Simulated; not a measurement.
A barrier at the coupled-cluster level

Start structure (CH9ClSi2, closed shell), relaxed at PBE0-D4/def2-TZVP:

```xyz
13
angstrom
Si -1.0498 -0.3231 -0.3427
Si 0.6198 -1.5184 0.7868
H -1.8957 -1.3246 -1.0522
H -1.9045 0.3579 0.6684
C -0.3327 0.9104 -1.5571
H 1.1718 1.2465 1.8831
Cl 0.9109 2.5050 1.8743
H 1.4809 -0.6129 1.6110
H 0.0387 -2.5241 1.7157
H 1.5280 -2.2125 -0.1664
H 0.2659 1.6607 -1.0370
H -1.1341 1.4253 -2.0917
H 0.3008 0.4096 -2.2922
```

The step: CH₈Si₂ ([CH3][SiH2][SiH3]) + HCl → CH₅ClSi ([CH3][SiH2][Cl]) + SiH₄; bonds formed: Si1–Cl7, Si2–H6; bonds broken: Si1–Si2, H6–Cl7. Basis: def2-TZVPP and def2-QZVPP; cores frozen in the correlated methods. Extrapolation: Hartree–Fock as exp(−7.88 √X), correlation as X^−2.97. Energies below are by CCSD(T) at an estimated basis limit (MP2 extrapolated from triple and quadruple zeta, plus CCSD(T) − MP2 in triple zeta).

(1) What are the electronic barrier and the energy of the step, from the start structure to the end structure? (An estimate is asked for; the value comes from the calculation.)

No T1 diagnostic of these runs exceeds 0.013.

Results:

(1) The calculation gives: Barrier 36.17 kcal/mol; step energy -24.05 kcal/mol (downhill); reverse barrier, their difference, 60.21 kcal/mol. Barrier and step energy count from the start structure, the reverse barrier from the end structure.

The saddle point: One imaginary mode of 751i cm⁻¹.
| pair | start (Å) | saddle (Å) | end (Å) |
| --- | --- | --- | --- |
| Si1–Cl7 | 4.09 | 2.66 | 2.06 |
| Si2–H6 | 3.03 | 1.74 | 1.48 |
| Si1–Si2 | 2.34 | 2.56 | 4.07 |
| H6–Cl7 | 1.29 | 1.76 | 3.43 |

Zero-point energy (harmonic, PBE0-D4): ZPE is 54.08 kcal/mol at the start and 53.80 kcal/mol at the saddle, so the barrier goes from 36.17 to 35.89 kcal/mol.

Labels in which every atom is bracketed show which atoms are joined, not bond orders.

For scale, one of the runs: CCSD(T)/def2-TZVPP, 283 basis functions, launched by `dft run in.yaml --threads 8 --pin off --events-out ev --progress --plain --max-ram 19148MiB`. Time: 54 s of wall clock on 8 CPU threads of an Intel Xeon Platinum 8259CL; the host was shared. Peak host memory: 7.6 GiB.
